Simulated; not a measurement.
Results of a calculation; reference values are marked as such.
Species: Fm2+. Configuration: [Xe] 4f14 5d10 5f12 6s1 6p6 6d1 (not the ground configuration).

Code: a radial shooting solver on a logarithmic mesh with Libxc functionals. Model: Dirac Kohn-Sham, BLYP, spin-unpolarised, spherical densities, finite nucleus; open shells fill j = l - 1/2 first; Fermi nuclear charge, rms radius 5.89 fm (estimated from 0.836 A^(1/3) + 0.57 fm).

Energy parts (Ry):
part                        energy
total                  -69759.3819
kinetic                 89777.6677
electron-nucleus      -183998.2793
Hartree                 25584.7582
exchange-correlation    -1123.5285

Orbitals (lengths in bohr, moments of r in powers of bohr; r(max) is where P^2 peaks; r(90%) holds 90 % of the orbital's charge):
1s1/2: occ. 2; eigenvalue (Ry) -10449.08; r(90%) 0.0225; <1/r> 143.4; r(max) 0.006922
2s1/2: occ. 2; eigenvalue (Ry) -2017.305; r(90%) 0.0789; <1/r> 37.03; r(max) 0.04254
2p1/2: occ. 2; eigenvalue (Ry) -1954.191; r(90%) 0.0677; <1/r> 37.10; r(max) 0.02951
2p3/2: occ. 4; eigenvalue (Ry) -1524.399; r(90%) 0.0828; <1/r> 25.12; r(max) 0.03955
3s1/2: occ. 2; eigenvalue (Ry) -523.2770; r(90%) 0.192; <1/r> 13.32; r(max) 0.1207
3p1/2: occ. 2; eigenvalue (Ry) -493.6816; r(90%) 0.184; <1/r> 13.26; r(max) 0.1110
3p3/2: occ. 4; eigenvalue (Ry) -392.5121; r(90%) 0.212; <1/r> 10.07; r(max) 0.1307
3d3/2: occ. 4; eigenvalue (Ry) -345.8068; r(90%) 0.188; <1/r> 9.978; r(max) 0.09982
3d5/2: occ. 6; eigenvalue (Ry) -326.3649; r(90%) 0.196; <1/r> 9.397; r(max) 0.1049
4s1/2: occ. 2; eigenvalue (Ry) -140.3995; r(90%) 0.400; <1/r> 5.717; r(max) 0.2676
4p1/2: occ. 2; eigenvalue (Ry) -126.5673; r(90%) 0.400; <1/r> 5.614; r(max) 0.2626
4p3/2: occ. 4; eigenvalue (Ry) -99.10521; r(90%) 0.454; <1/r> 4.524; r(max) 0.2999
4d3/2: occ. 4; eigenvalue (Ry) -77.22802; r(90%) 0.456; <1/r> 4.351; r(max) 0.2864
4d5/2: occ. 6; eigenvalue (Ry) -72.35234; r(90%) 0.471; <1/r> 4.146; r(max) 0.2967
4f5/2: occ. 6; eigenvalue (Ry) -43.51708; r(90%) 0.464; <1/r> 3.908; r(max) 0.2475
4f7/2: occ. 8; eigenvalue (Ry) -42.16305; r(90%) 0.472; <1/r> 3.831; r(max) 0.2520
5s1/2: occ. 2; eigenvalue (Ry) -33.21741; r(90%) 0.800; <1/r> 2.596; r(max) 0.5443
5p1/2: occ. 2; eigenvalue (Ry) -27.48813; r(90%) 0.830; <1/r> 2.486; r(max) 0.5550
5p3/2: occ. 4; eigenvalue (Ry) -20.37292; r(90%) 0.946; <1/r> 2.067; r(max) 0.6292
5d3/2: occ. 4; eigenvalue (Ry) -11.97748; r(90%) 1.06; <1/r> 1.848; r(max) 0.6659
5d5/2: occ. 6; eigenvalue (Ry) -10.92549; r(90%) 1.10; <1/r> 1.765; r(max) 0.6891
6s1/2: occ. 1; eigenvalue (Ry) -5.69964; r(90%) 1.78; <1/r> 1.082; r(max) 1.140
6p1/2: occ. 2; eigenvalue (Ry) -3.97945; r(90%) 2.00; <1/r> 0.9626; r(max) 1.232
6p3/2: occ. 4; eigenvalue (Ry) -2.85838; r(90%) 2.39; <1/r> 0.7815; r(max) 1.447
5f5/2: occ. 6; eigenvalue (Ry) -1.77413; r(90%) 1.71; <1/r> 1.250; r(max) 0.8163
5f7/2: occ. 6; eigenvalue (Ry) -1.62529; r(90%) 1.78; <1/r> 1.210; r(max) 0.8337
7s1/2: occ. 0; eigenvalue (Ry) -1.24093; r(90%) 4.51; <1/r> 0.3983; r(max) 2.831
6d3/2: occ. 1; eigenvalue (Ry) -1.11104; r(90%) 3.77; <1/r> 0.5125; r(max) 1.981
6d5/2: occ. 0; eigenvalue (Ry) -1.04483; r(90%) 3.97; <1/r> 0.4830; r(max) 2.097
7p1/2: occ. 0; eigenvalue (Ry) -0.90834; r(90%) 5.37; <1/r> 0.3340; r(max) 3.344
7p3/2: occ. 0; eigenvalue (Ry) -0.77269; r(90%) 6.12; <1/r> 0.2910; r(max) 3.889

The highest occupied level is 6d3/2 at -15.117 eV. The configuration is held as typed, so some empty levels lie below it. The electron density at the nucleus is 1.218e+07 e/bohr^3. The density falls to 0.001 e/bohr^3 at r = 3.81 bohr.

Time and hardware: the run behind this took 0.28 s on one thread (processor not recorded).
